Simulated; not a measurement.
`C[SiH2][Zn][NH2]` → C• + 7 H• + N• + Si• + Zn (atom)  (atomization)

Computed with an electronic-structure code on PBE0-D4/def2-TZVP structures; ΔE is electronic, products minus reactants. CBS: MP2 limit from def2 TZ/QZ plus the TZ coupled-cluster correction, frozen cores. This one scheme is used for every species, atoms too. Functionals use def2-TZVPP. Open shells (•) are unrestricted, without spin–orbit coupling. Spin–orbit coupling would lower the free atoms: a little for C, Si. Bonds to Zn are less sure, by a few kJ/mol each and by 10 to 20 or more in all where they break to atoms, as the def2 sets lack core-valence functions. Scalar relativity is left out up to krypton. Each species was taken in one conformer, which may not be the lowest.

CCSD(T)/CBS gives +3409.8 kJ/mol.

Q: Another level gave +3394.2 kJ/mol. Which?
A. revPBE-D4/def2-TZVPP
B. r2SCANh/def2-TZVPP
C. PBE0/def2-TZVPP
D. CAM-B3LYP-D4/def2-TZVPP

A: B. r2SCANh 3394.2, PBE0 3380.8, CAM-B3LYP-D4 3424.7, revPBE-D4 3360.2 kJ/mol.

Largest T1 diagnostic among the species: 0.017.

At CCSD(T), def2-SVP lies −241.3 kJ/mol from the extrapolated value and def2-TZVPP −95.8 kJ/mol: correlation converges slowly with the basis, and small sets miss more of it in the bonded molecule than in its fragments. Leaving LDA and LC-ωPBE aside and taking each functional with its dispersion term where it has one, the values, not all of them listed here, spread over 107.5 kJ/mol, from BHLYP-D4 to ωB97X-V. LDA lies +434.4 kJ/mol from PBE without D4, its usual overbinding.

For atomizations the MP2-based limit and the directly extrapolated one differ by several kJ/mol either way, and by 10 to 25 for some Ge, Se and Sn compounds, so smaller differences from it don't rank the levels.

Wall times of runs on species here (11 atoms): revPBE-D4/def2-TZVPP single point, 4.2 s; LC-wPBE/def2-TZVPP single point, 6 s; BHLYP-D4/def2-TZVPP single point, 8 s; CAM-B3LYP-D4/def2-TZVPP single point, 10 s; wB97X-V/def2-TZVPP single point, 16 s; PBE0-D4/def2-TZVP vibrational analysis, 4.9 min. They ran on 4 threads of Intel Xeon at 2.5 GHz. The hosts were shared, and the program was a development build.
